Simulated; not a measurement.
Reactions of C3H10B2 (`BCBCC`).

Program: an electronic-structure code. Geometries: PBE0-D4/def2-TZVP. ΔE: electronic, gas phase. CCSD(T)/CBS adds triple-zeta CCSD(T) − MP2 to the extrapolated MP2 energy (def2 sets, frozen cores). This one scheme is used for every species. Each species was taken in one conformer, which may not be the lowest.

Q: Order these by ΔE at CCSD(T)/CBS, lowest first. (Estimate.)
A. `BCBCC` + H₂ → `BCBC` + CH₄
B. `BCBCC` + H₂O → `BO` + `CBCC`
C. `BCBCC` + HCl → `BCBCl` + `CC`
D. `BCBCC` → `BCB` + `C=C`
E. `BCBCC` + NH₃ → `BCBN` + `CC`
F. `BCBCC` + `CC(F)Cl` → `BCC(F)Cl` + `CBCC`

A: E (-32.7 kcal/mol), B (-29.1 kcal/mol), C (-23.7 kcal/mol), A (-18.3 kcal/mol), F (+4.2 kcal/mol), D (+35.7 kcal/mol).

Largest T1 diagnostic: 0.014, for `BO`.

Wall times of runs on species here: PBE0-D4/def2-TZVP vibrational analysis (14 runs), 0.15 s to 3.3 min each. They ran on 2 threads of AMD EPYC 7R13 or Arm Neoverse V1 (where recorded). Some shared hosts; development build.
